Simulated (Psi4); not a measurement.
CAuO (SMILES [O+]#[C-]->[Au+]), charge +1, singlet, at a GFN2-xTB geometry (such geometries of metal compounds can be far from the true shape) (the multiplicity is a formal guess) (core potentials on Au).

Psi4 was given this input:
```
memory 2 GB

molecule {
1 1
Au   -0.00000000   -0.00000000   -0.37575670
O     0.00000000    0.00000000    2.59477289
C     0.00000000    0.00000000    1.48776598
}

set {
  basis def2-sv(p)
}

energy('svwn')
print_variables()
```

Q: Predict the number of basis functions from SVWN/def2-SV(P) run with Psi4 1.11.

A: 53

Q: Estimate the nuclear repulsion energy that SVWN/def2-SV(P) returns for this input.

A: 82.3950 Eh

Q: Predict the total energy from SVWN/def2-SV(P).

A: -248.2171 Eh
